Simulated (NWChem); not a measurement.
System: Al₂H₆O₆; SMILES of its parts [Al]([OH])([OH])[OH].[OH][Al]([OH])[OH]

The following NWChem deck was run.

```
start job
memory heap 200 mb stack 900 mb global 1100 mb
geometry units angstroms noautoz
  Al     0.092226     1.409686     0.014393
  Al    -0.092224    -1.409686    -0.014387
  O      0.046497    -0.020026     1.214324
  H     -0.498933    -0.003803     2.012769
  O      1.654963     2.105999    -0.143001
  H      1.738784     3.063672    -0.063568
  O     -1.252018     2.467212     0.189443
  H     -2.131781     2.224898    -0.122023
  O     -0.046498     0.020026    -1.214317
  H      0.498920     0.003802    -2.012773
  O      1.252020    -2.467211    -0.189441
  H      2.131788    -2.224892     0.122009
  O     -1.654959    -2.106003     0.143016
  H     -1.738783    -3.063673     0.063560
end
basis spherical
  * library 6-31+g*
end
dft
  xc b3lyp
  iterations 150
  vectors input atomic output neutral.movecs
end
task dft energy
charge 1
dft
  odft
  mult 2
  vectors input atomic output cation.movecs
end
task dft energy
charge -1
dft
  odft
  mult 2
  vectors input atomic output anion.movecs
end
task dft energy
```

The geometry was optimised at B3LYP/6-31G* (spherical d).

Ions are spin-unrestricted doublets at the neutral geometry; other ion states weren't tried.

Problem. Give the results of this calculation. (B3LYP/6-31+G* (spherical d), vertical spin-unrestricted ions.) Quantities: vertical ionisation energy, ΔSCF (eV); −ε(HOMO) (eV).

Solution. 
| Quantity | Result |
|---|---|
| vertical ionisation energy, ΔSCF (eV) | 10.18 |
| −ε(HOMO) (eV) | 8.28 |
